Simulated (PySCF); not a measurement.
Ligands exchanged one at a time, Si Br-C2H5. Gas-phase values, no solvent. One relaxed conformer stands for each flexible species; it need not be the lowest. Strings in code marks are SMILES.

Level of theory: B3LYP-D3(BJ)/def2-TZVP // B3LYP-D3(BJ)/def2-SVP (PySCF). B3LYP has the VWN-RPA correlation part, as in Gaussian. Excitations are Tamm–Dancoff values on a coarser integration grid. The basis has no diffuse functions, so Rydberg states are missing or too high.

```
species                                                                  S1 excitation (TDA) (eV)  S1–T1 gap (TDA) (eV)  HOMO–LUMO gap (eV)  HOMO (eV)  S1 oscillator strength
-----------------------------------------------------------------------  ------------------------  --------------------  ------------------  ---------  ----------------------
0 of 4 Br replaced by C2H5                                                                   5.27                     –                6.25      -8.43                   0.000
1 of 4 Br replaced by C2H5 (`CC[Si](Br)(Br)Br` (C–C–Si–Br torsion 60°))                      5.83                  0.36                6.86      -8.10                   0.000
2 of 4 Br replaced by C2H5                                                                   6.49                  0.39                7.53      -7.79                   0.028
3 of 4 Br replaced by C2H5 (`C([Si](CC)(Br)CC)C`)                                            6.96                  0.40                7.86      -7.48                   0.019
4 of 4 Br replaced by C2H5                                                                   7.22                  0.16                8.08      -7.47                   0.009
```
